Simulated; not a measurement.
The polonium ion Po22+, 62 electrons, occupied as [Kr] 4d10 4f14 5s2. All-electron calculation, non-relativistic Kohn-Sham, LB94 model potential, spin-polarised, spherical densities, point nucleus; relativity is left out, which matters for an element this heavy. Program: a radial shooting solver on a logarithmic mesh with Libxc functionals.

Unscreened Slater integrals over Kohn-Sham orbitals (eV). They are taken over the spin-up orbitals.

\begin{tabular}{lr}
integral & value \\ \hline
F0(5s,5s) & 30.533 \\
F0(5s,4f) & 37.140 \\
G3(5s,4f) & 3.7649 \\
F0(5s,4d) & 37.057 \\
G2(5s,4d) & 3.6939 \\
F0(5s,4p) & 37.047 \\
G1(5s,4p) & 3.4245 \\
F0(4f,4f) & 60.901 \\
F2(4f,4f) & 31.259 \\
F4(4f,4f) & 20.141 \\
F6(4f,4f) & 14.652 \\
F0(4f,4d) & 59.722 \\
F2(4f,4d) & 29.732 \\
F4(4f,4d) & 19.251 \\
G1(4f,4d) & 32.759 \\
G3(4f,4d) & 21.690 \\
G5(4f,4d) & 15.662 \\
F0(4f,4p) & 59.605 \\
F2(4f,4p) & 29.942 \\
G2(4f,4p) & 24.660 \\
G4(4f,4p) & 17.693 \\
F0(4d,4d) & 59.364 \\
F2(4d,4d) & 30.410 \\
F4(4d,4d) & 20.518 \\
F0(4d,4p) & 59.239 \\
F2(4d,4p) & 30.602 \\
G1(4d,4p) & 38.063 \\
G3(4d,4p) & 24.244 \\
F0(4p,4p) & 59.245 \\
F2(4p,4p) & 31.180 \\
\end{tabular}

Timing: the run behind this needed 0.15 s of wall time on one thread (processor not recorded).
